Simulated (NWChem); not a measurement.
|  | SMILES | formula | geometry optimised at |
|---|---|---|---|
| A | [OH][SnH3] | SnH4O | PBE-D3(BJ)/def2-SVP |
| B | C[Te]Cl | CH3ClTe | PBE0/def2-SVP |
| C | [F][Sn]([F])([F])[I] | SnIF3 | PBE0/def2-SVP |
| D | [Al]([CH3])([N]=C=O)[OH] | C2H4AlNO2 | PBE0/def2-SVP |

Problem. Rank by dipole moment, lowest first, as NWChem gives it at MN15-L/def2-SVP; def2 core potentials past Kr. Flexible species stand in one conformer each, which need not be the lowest.

Solution. D (1.49 D), A (1.78 D), B (2.74 D), C (3.08 D)
